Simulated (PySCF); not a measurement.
Identify the compound

An unknown has the formula C₁₁H₁₂. Its calculated NMR data are:

¹H NMR (500 MHz, computed): δ 7.46 (dq, J = 1.7, 1.0 Hz, 1H), 7.21 (m, 1H), 7.18 (m, 1H), 3.24 (s, 1H), 2.64 (q, J = 8.5 Hz, 2H), 2.31 (d, J = 1.0 Hz, 3H), 1.21 (t, J = 8.5 Hz, 3H).

¹³C{¹H} NMR (computed): δ 156.5 (C), 144.5 (CH), 144.2 (C), 139.0 (CH), 137.5 (CH), 129.8 (C), 90.0 (CH), 86.2 (C), 31.4 (CH2), 22.0 (CH3), 17.7 (CH3).

[PySCF 2.14.0 with density-fitted response routines: CAM-B3LYP/pcSseg-1 with gauge-including orbitals; J: B3LYP/pcJ-1 (without the spin–dipole term); coordinates at the PBE0-D3(BJ)/def2-SVP level; one conformer; non-relativistic Hamiltonian; no solvent; averaged over atoms made equivalent by symmetry, fast rotation or ring inversion]

δ = σ(ref) − σ, references computed at the same level: ¹H (σ = 31.33 ppm) and ¹³C (σ = 182.45 ppm) against TMS.

**Question.** Choose the structure that fits.
A. C=CC#C/C=C/C#CC(C)C
B. CC1=Cc2ccccc2CC1
C. C#Cc1cc(C)ccc1CC

**Answer.** C. 

- Rings plus π bonds: 6 (1 ring in the answer).
- 11 carbon signals for 11 carbons: no two carbons are equivalent.
- Carbon types of the structure: 4 × C, 4 × CH, 1 × CH2, 2 × CH3, which accounts for all hydrogens.
- δC 156.5, 144.2, 129.8: substituted aromatic carbon.
- δC 144.5, 139.0, 137.5: aromatic CH.
- δC 90.0: terminal alkyne carbon; sp carbons lie upfield of alkene carbons because the cylindrical π system leaves one tensor component strongly shielded.
- δC 86.2: alkyne carbon; sp carbons lie upfield of alkene carbons because the cylindrical π system leaves one tensor component strongly shielded.
- δH 2.64: hydrogen on an sp3 CH2 on an aromatic ring; benzylic-type position, deshielded by the ring.
- The protons at 2.64 and 1.21 share a coupling of 8.5 Hz (vicinal).

The others: C=CC#C/C=C/C#CC(C)C would give 10 carbon signals, not 11; CC1=Cc2ccccc2CC1 would give 8 signals for carbon-bound and other non-exchanging H, not 7.

Splittings below 1 Hz are ignored in the labels, and close J values are merged. Unscaled 3J(H,H) at this level run about 10 % above measured values. Shifts are as computed, not scaled to solution data. Of 1309 compounds with measured shifts, 239 miss one by over three times the rms of a fit or turn the order of signals round; such compounds aren't used in these exercises.

Wall-clock times with 23 atoms in the input: CAM-B3LYP/pcSseg-1 NMR shielding (3 runs), 78 s to 2.2 min each; B3LYP/pcJ-1 indirect spin-spin coupling, 2.8 min. They ran on 2 threads of Intel Xeon Platinum 8259CL or Intel Xeon at 2.5 GHz. This isn't a like-for-like benchmark. The hosts were shared with other jobs.
